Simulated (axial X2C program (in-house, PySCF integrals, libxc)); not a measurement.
The numbers below are computed, except where a source is named.
DbS: input and output

Program: an axial X2C code built on PySCF integrals.

The run was started with this input:
```json
{"zs": [105, 16], "q": 0, "bas": ["dyall-cv3z", "dyall-av3z"], "levels": ["PBE0", "HF", "r2SCAN0", "BLYP", "BP86"], "cc": true, "r0": 2.3, "thr": -2.0, "nmax": 140}
```
```bash
python so2c.py task.json out
```

Keys: zs atomic numbers; q charge; bas basis sets; levels methods; cc coupled cluster on or off; r0 starting distance in Å; thr threshold in hartree for freezing inner shells (an s shell follows its p shell); nmax most natural virtual spinors. HF also brings MP2.

Output of the HF step, scalar-relativistic, at R = 2.177 Å for the state M_S = 1/2, Λ = 2. It starts from PBE0 orbitals of this distance.

```
spin-free X2C-1e  HF
basis functions 284  fitting functions 1271  grid points 5079
iter        total energy     max residual
   1     -39908.791447911     2.20e+00
   2     -39908.847750018     1.22e-02
   3     -39908.849737443     5.43e-03
   4     -39908.850667135     3.51e-03
   5     -39908.851083457     1.53e-03
   6     -39908.851286240     1.34e-03
   7     -39908.851629735     1.06e-03
   8     -39908.851835653     7.38e-04
   9     -39908.852091229     3.17e-04
  10     -39908.852137630     1.59e-04
  11     -39908.852140401     1.14e-04
  12     -39908.852141230     6.69e-05
  13     -39908.852141627     3.00e-05
  14     -39908.852141822     2.14e-05
  15     -39908.852141868     1.36e-05
  16     -39908.852141882     7.28e-06
  17     -39908.852141887     2.87e-06
  18     -39908.852141888     8.81e-07
converged
one-electron -54736.95393159  Coulomb 15061.87110671  exact exchange -642.13758267  xc functional 0.00000000  nuclear repulsion 408.36826566
correlated 33  virtual 343  natural virtual 140  E(MP2) -1.600776869  MP2 remainder -0.104309196
iter   CCSD correlation   residual
   1     -1.208519682   3.20e-01
   2     -1.281150364   1.68e-01
   3     -1.295546710   5.27e-02
   4     -1.293951105   2.88e-02
   5     -1.293938492   1.27e-02
   6     -1.294611272   5.72e-03
   7     -1.294536282   2.75e-03
   8     -1.294538325   1.00e-03
   9     -1.294591535   4.06e-04
  10     -1.294555037   1.72e-04
  11     -1.294571019   7.28e-05
  12     -1.294568613   3.21e-05
  13     -1.294568664   1.41e-05
  14     -1.294568959   7.24e-06
  15     -1.294568731   3.81e-06
  16     -1.294568605   1.78e-06
  17     -1.294568590   9.94e-07
(T) -0.044862110  T1 0.0374  D1 0.1474  max T2 0.079
```
Energies are in hartree; totals compare only within one Hamiltonian and basis. T1 in the output is the amplitude norm over the root of the electron number; divide by √2 for the Lee–Taylor value. The determinant is spin-polarised beyond a pure state at some levels (its spin-free form has ⟨S²⟩ too high), which makes Re and μ there less reliable.

The run behind this (2 atoms in its input) needed 12 s of wall time on 2 threads of Arm Neoverse V1. The host was shared, so the time is rough.
